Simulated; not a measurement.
Born–Oppenheimer molecular dynamics of CH10GeSi (13 atoms, charge 0, multiplicity 1). It starts at the highest image of a converged band. Of that band: Neighbouring images differ by up to 2.9 eV, so the band resolves the path poorly. A vibrational analysis at the climbing image gives one clearly imaginary mode, 1566i cm⁻¹: a first-order saddle point.

Theory: RKS PBE0-D4/def2-SVP.

```yaml
ensemble: NVE (velocity Verlet)
time_step: 0.5 fs
steps_asked: 200
starting_velocities_drawn_for: 100 K
seed: 3991
```

First frame:

```xyz
13
Properties=species:S:1:pos:R:3
Ge 0.159 -0.082 0.086
C -0.262 0.159 2.311
H -1.350 0.289 2.233
H -0.032 -0.474 3.188
H 0.263 1.119 2.416
H 1.617 0.196 -0.294
H -0.593 1.300 0.005
H -0.690 -1.057 -0.748
Si 1.209 -2.634 0.965
H 0.156 -3.713 1.017
H 1.975 -2.887 -0.310
H 2.173 -2.952 2.083
H 0.319 -0.862 1.651
```

(1) What does the run give?

(2) What happens to the structure?

(3) How do temperature and energy run in time?

Answers

(1) All steps were run.

```json
{
  "steps done": "200",
  "time covered": "100 fs",
  "mean temperature over the second half": "1909 K",
  "spread of the potential energy over the second half": "26.3 meV per atom",
  "mean potential energy of the second half above the start": "-198.0 meV per atom"
}
```

The conserved energy stayed within 1.1 meV per atom of its start (net change -0.63 meV per atom), so the integration is sound. The kinetic energy rose, since the run started high on the potential surface and went downhill. It ends in pieces (CH6Ge + H4Si), so much of that is their flight and rotation, not heat. A run of 0.1 ps of so small a system gives no equilibrium averages. The orbitals stay closed-shell, which can raise the energy where a bond breaks towards radicals; this wasn't checked here.

(2) Between its relaxed ends the band would form Ge1–Si9, C2–H13 and break Ge1–C2, Si9–H13. These pairs go: Ge1–Si9 2.90 → 5.09 Å, C2–H13 1.35 → 6.86 Å, Ge1–C2 2.28 → 1.90 Å, Si9–H13 2.10 → 1.40 Å. In the last frame they stand as before the step (other bonds may differ from the relaxed reactants and products). These pairs come and go: their bonding changes 11 times, last at 97 of 100 fs, so the outcome isn't settled. Also parted: Ge1–H13 1.76 → 5.89 Å. It ends as CH6Ge + H4Si. Pairs count as bonded within 1.25 times the sum of covalent radii (0.12 Å more for H–H). This is one draw of velocities; another would differ in detail.

(3) 
```tsv
time (fs)	T (K)	potential energy less start (eV)	conserved less start (meV/atom)
0	100	0.000	0.00
3	64	0.052	0.04
6	60	0.057	0.02
9	57	0.062	0.02
12	39	0.087	0.05
15	102	-0.003	0.05
18	368	-0.378	0.16
21	1013	-1.309	-0.84
24	608	-0.718	0.35
27	1276	-1.676	-0.28
30	811	-1.008	0.16
33	1402	-1.853	-0.13
36	1334	-1.757	-0.21
39	1894	-2.564	-1.02
42	1519	-2.017	0.09
45	1381	-1.820	0.08
48	1868	-2.515	-0.11
51	1820	-2.451	-0.37
54	1984	-2.686	-0.50
57	2083	-2.820	-0.05
60	1808	-2.428	0.06
63	1960	-2.644	0.04
66	2307	-3.144	-0.48
69	1637	-2.179	0.52
72	2112	-2.866	-0.40
75	1638	-2.187	0.04
78	1435	-1.896	0.11
81	1865	-2.509	-0.03
84	2056	-2.788	-0.53
87	1861	-2.506	-0.16
90	2067	-2.798	-0.13
93	1697	-2.269	0.09
96	1876	-2.525	0.06
99	2372	-3.236	-0.44
```

Run time: 5.4 min on 4 threads of Arm Neoverse V1, with other jobs on the host, peak memory 0.28 GiB.
